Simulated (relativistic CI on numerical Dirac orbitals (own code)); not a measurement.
# Mc13+: q coefficients and field-shift factors

These numbers are calculated, not measured: Dirac-Coulomb-Breit CI, KLI orbitals optimised for each configuration, derivatives by finite differences, unscaled Slater integrals, QED left out (own radial code, finite nucleus).

CI space (outside the closed core [Xe] 4f14 5d10 5f14 6s2): 6p6.6d2, 6p6.6d.7s, 6p6.7s2, 6p6.6d.6f, 6p5.6d3, 6p6.6d.7p, 6p6.6f2, 6p6.7s.7p. Levels of other configurations are missing.

With x = (α/α₀)² − 1 an excitation energy changes as ω = ω₀ + qx; K = 2q/ω₀ is the relative enhancement. Terms are leading LS components, so labels can repeat. The field-shift factor is F = δν/δ⟨r²⟩ for the transition from the lowest level.

Lowest level 6p6.6d2 3F_2.

```csv
Level,ω₀ (cm⁻¹),q (cm⁻¹),K,F (GHz/fm²)
6p6.6d2 3P_0,25376,2473,0.195,6.96
6p6.6d2 3F_3,52647,47940,1.82,69.9
6p6.6d2 3P_2,64352,45760,1.42,86.5
6p6.6d2 3P_1,68666,47880,1.39,73.3
6p6.6d2 1G_4,69207,49540,1.43,75.9
6p6.6d2 3F_4,115914,93850,1.62,146
6p6.6d2 3P_2,122816,91340,1.49,184
6p6.6d2 1S_0,150898,89150,1.18,183
6p6.6d.7s 3D_1,244674,-410200,-3.35,3870
6p6.6d.7s 3D_2,250276,-402100,-3.21,3800
6p6.6d.7s 3D_3,301537,-363400,-2.41,3960
6p6.6d.7s 1D_2,313819,-346100,-2.21,3800
6p6.6d.7p 3F°_2,385299,-363800,-1.89,1140
6p6.6d.7p 3D°_1,393915,-348600,-1.77,1110
6p6.6d.7p 3P°_2,447135,-305800,-1.37,1190
6p6.6d.7p 3F°_3,449669,-300400,-1.34,1180
6p5.6d3 3D°_2,463695,29880,0.129,219
6p5.6d3 5D°_1,468462,33580,0.143,223
6p5.6d3 5D°_0,474184,32060,0.135,222
6p5.6d3 3F°_3,480769,30640,0.127,223
6p6.7s2 1S_0,503696,-813700,-3.23,7680
6p5.6d3 5F°_3,504425,72810,0.289,288
6p5.6d3 5S°_2,510690,76050,0.298,291
```

At this charge energies of transitions that change n are usually good to better than 1 %, and those within a shell (Δn = 0) to a few per cent. Terms inside the open d or f shell come out 10 to 20 % too wide with unscaled integrals. Levels and lines within the n = 5 or 6 shells can be off by up to 10 % or somewhat more, and those that change n by about 2 %, since core polarisation is missing.
